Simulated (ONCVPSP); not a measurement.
What one change does to a pseudopotential (actinium, ONCV)

Ac (Z = 89), optimised norm-conserving Vanderbilt (ONCV), made with ONCVPSP 4.0.1 (PBE, scalar-relativistic). Core [Xe] 4f14 5d10, reference 6s2 6p6 6d1 7s2. Waves: 6s+7s: rc 2.95 bohr, ncon 5, nbas 8, qcut 5 1/bohr, 2 projectors; 6p: rc 2.70 bohr, ncon 3, nbas 7, qcut 4.7 1/bohr, 3 projectors, debl 3.2 Ha; 6d: rc 4.00 bohr, ncon 4, nbas 9, qcut 4.3 1/bohr, 2 projectors, debl 1.6 Ha; f scattering state at 0.37 Ha: rc 2.70 bohr, ncon 3, nbas 6, qcut 3.6 1/bohr, local. Local part: the f channel. Core correction: Teter function, fcfact 2.75, rcfact 1.75.

In the f channel the program set the typed energies aside and used 0.001 Ha.

Change: p: debl 0.25. In the p channel the program set the typed energies aside and used -0.739, 0.250, 0.500 Ha. In the f channel the program set the typed energies aside and used 0.001 Ha.

Cutoffs: the cutoffs (Ha) at which the residual kinetic energy of the hardest occupied pseudo-wave falls to 1 and 0.1 mHa per electron; they do not see the model core or the augmentation charge, which bear on the density cutoff. Errors are all-electron minus pseudo energies relative to the spin-unpolarised reference configuration.

How do hardness, ghosts and transferability respond?

The potential gets neither clearly harder nor softer (8.3 Ha and 10 Ha → 8.3 Ha and 10 Ha); both files keep a bound ghost (s); the errors of the 3 common tests hardly move; the range in which the p phases agree widens (upper end 0.4 → 3.7).

| quantity | base | changed |
| --- | --- | --- |
| cutoff, loose | 8.3 Ha | 8.3 Ha |
| cutoff, tight | 10 Ha | 10 Ha |
| bound ghosts | s | s |
| GHOST(+) flags under 300 eV | d at 56.7 eV, p at 132.9 eV | d at 56.7 eV, p at 103.1 eV |
| tests with a reliable result | 3 of 4 | 3 of 4 |
| error for 6s2 6p6 6d1 7s1, meV [ΔE 6.26 eV] | -8.1 | -8.1 |
| error for 6s2 6p6 6d1 7s0, meV [ΔE 17.51 eV] | -53 | -54 |
| error for 6s2 6p6 6d2 7s0, meV [ΔE 7.56 eV] | -43 | -42 |
| s: phases at 2.99 bohr within 0.05 rad from the reference energy up to (Ha; the scan ends near 5) | 2.0 | 2.0 |
| p: phases at 2.73 bohr within 0.05 rad from the reference energy up to (Ha; the scan ends near 5) | 0.4 | 3.7 |
| d: phases at 4.06 bohr within 0.05 rad from the reference energy up to (Ha; the scan ends near 5) | 0.6 | 0.6 |
| f: phases at 2.73 bohr within 0.05 rad from the reference energy up to (Ha; the scan ends near 5) | 0.1 | 0.1 |
| rms error of d²Exc/dni dnj with the model core, mHa | 1.91 | 1.91 |

Base: The cutoffs count occupied waves only; projector 1 of the f channel, the hardest unoccupied one, needs 34 Ha at the loose tolerance. Changed file: The cutoffs count occupied waves only; projector 1 of the f channel, the hardest unoccupied one, needs 34 Ha at the loose tolerance. A true bound ghost makes a file unfit for plane-wave use even where its test errors are small: the radial tests pick states by their node count and pass the ghost by.

Of two timed runs behind this, the shorter took 5.8 s of wall time and the longer 5.9 s, on one thread (processor not recorded).
